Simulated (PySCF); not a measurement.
# EPR parameters of C8H9O

Species: C8H9O (doublet state).
Structure used (GFN2-xTB), in Å, numbered top down from 1:
```
atom  x, y, z in Å
C1     2.8290   -0.3694    0.2141
C2     1.5557   -1.1572    0.0225
O3     1.5478   -2.3631   -0.0927
C4     0.3197   -0.3528    0.0112
C5     0.2836    0.9552   -0.0264
C6    -0.8543    1.8635   -0.0833
C7    -2.1331    1.0603   -0.2091
C8    -2.1712   -0.2589   -0.1646
C9    -0.9854   -1.1466    0.0157
H10    2.9570   -0.1779    1.2788
H11    3.6810   -0.9444   -0.1387
H12    2.7635    0.5853   -0.3000
H13   -0.8938    2.4851    0.8189
H14   -0.7636    2.5455   -0.9362
H15   -3.0319    1.6461   -0.3436
H16   -3.1186   -0.7745   -0.2585
H17   -1.0615   -1.6947    0.9611
H18   -0.9326   -1.8952   -0.7810
```

The hyperfine couplings belong to this conformer and change with its torsions.

As a line formula: `CC(=O)C1=[C]CC=CC1` [radical].

Level of theory: UKS B3LYP, pcH-1 on C H O, non-relativistic, mean-field spin-orbit, GIAO in PySCF 2.14.0. Geometry: GFN2-xTB, one conformer, isolated molecule. A GFN2-xTB geometry isn't a minimum of the functional, and hyperfine couplings can be far from their values at a DFT geometry. Stability of the SCF solution: not tested.

- g1, g2, g3: 2.00156, 2.00204, 2.00349
- g_iso: 2.00236
- Form of g: rhombic: the two nearest values differ by 25 % of g3 − g1
- ⟨S²⟩: 0.7598 (exact 0.7500)
- α and β electrons: 33, 32
- HOMO–LUMO gap, α and β orbitals: 4.86, 4.31 eV
- Total energy: -385.41600 Eh
- Basis functions: 315

Hyperfine couplings atom by atom, in MHz; T1 to T3 are the principal values of the dipolar part; ρ(0) is the spin density at the nucleus:

| atom | isotope | a_iso | T1 | T2 | T3 | Mulliken spin population | ρ(0) (bohr⁻³) |
| --- | --- | --- | --- | --- | --- | --- | --- |
| C1 | 13C | 0.0 | -3.2 | -1.0 | 4.2 | 0.02 | 0.0000 |
| C2 | 13C | 34.1 | -3.2 | -2.5 | 5.7 | 0.03 | 0.0303 |
| O3 | 17O | 1.0 | -6.5 | -1.3 | 7.8 | -0.01 | -0.0016 |
| C4 | 13C | 6.3 | -18.8 | 0.5 | 18.3 | -0.16 | 0.0056 |
| C5 | 13C | 336.5 | -78.7 | -57.0 | 135.8 | 0.99 | 0.2993 |
| C6 | 13C | 20.2 | -6.8 | -6.0 | 12.8 | -0.02 | 0.0179 |
| C7 | 13C | 39.2 | -6.5 | -5.4 | 11.9 | 0.06 | 0.0349 |
| C8 | 13C | -5.3 | -2.0 | 0.1 | 1.9 | -0.01 | -0.0047 |
| C9 | 13C | 37.1 | -8.7 | -7.7 | 16.4 | 0.08 | 0.0330 |
| H10 | 1H | -0.8 | -2.8 | -1.8 | 4.6 | 0.00 | -0.0002 |
| H11 | 1H | 0.4 | -2.3 | -1.4 | 3.8 | 0.00 | 0.0001 |
| H12 | 1H | 5.1 | -8.0 | -4.3 | 12.4 | 0.00 | 0.0011 |
| H13 | 1H | 13.6 | -7.0 | -4.8 | 11.9 | 0.01 | 0.0030 |
| H14 | 1H | 26.5 | -7.1 | -5.3 | 12.5 | 0.01 | 0.0059 |
| H15 | 1H | 21.3 | -3.7 | -1.6 | 5.3 | 0.01 | 0.0048 |
| H16 | 1H | 12.9 | -1.7 | -0.7 | 2.4 | 0.00 | 0.0029 |
| H17 | 1H | -8.1 | -4.3 | -1.1 | 5.4 | 0.00 | -0.0018 |
| H18 | 1H | 0.2 | -4.4 | -0.8 | 5.1 | 0.00 | 0.0000 |

The Mulliken spin populations are largest on C5 (+0.99), C4 (-0.16) and C9 (+0.08). C5 is the only atom above +0.15. The positive populations add up to 1.21 and the negative ones to -0.21, together 2S = 1.

Axes: g1 points within 2° of the C5–C6 bond.

Under fast tumbling the dipolar parts average out, and these isotropic splittings remain: 1 × 1H (H15, I = 1/2, 2 lines) with 0.76 mT, 2 × 1H (H13/H14, I = 1/2, 3 lines) with 0.72 mT, 1 × 1H (H16, I = 1/2, 2 lines) with 0.46 mT, 2 × 1H (H17/H18, I = 1/2, 3 lines) with 0.14 mT and 3 × 1H (H10/H11/H12, I = 1/2, 4 lines) with 0.06 mT.

Nuclei that the bonding pattern makes equivalent are averaged, as if the motion that swaps them (rotation, inversion, ring flip) were fast. The three 1H nuclei of mean +1.6 MHz run from -0.8 to 5.1 MHz in the frozen geometry. The 1H value of +20.1 MHz is a mean of couplings from 13.6 to 26.5 MHz in this one geometry, not an average over conformers. The 1H value of -3.9 MHz is a mean of couplings from -8.1 to 0.2 MHz in this one geometry, not an average over conformers.

The 13C coupling of C5 (336.5 MHz) shows only in satellite lines or after enrichment, since that isotope makes up about 1.07 % of natural carbon.

β density exceeds α density at some nuclei, such as C8 (-0.0047) and O3 (-0.0016), spin density in bohr⁻³. In a single determinant that takes different orbitals for the two spins, that is spin polarisation.

The PySCF run behind this (18 atoms in its input) took 1.8 min of wall time on one thread of Arm Neoverse V2, with a peak memory of 1.2 GiB. The host was shared with other jobs, which can slow a run.
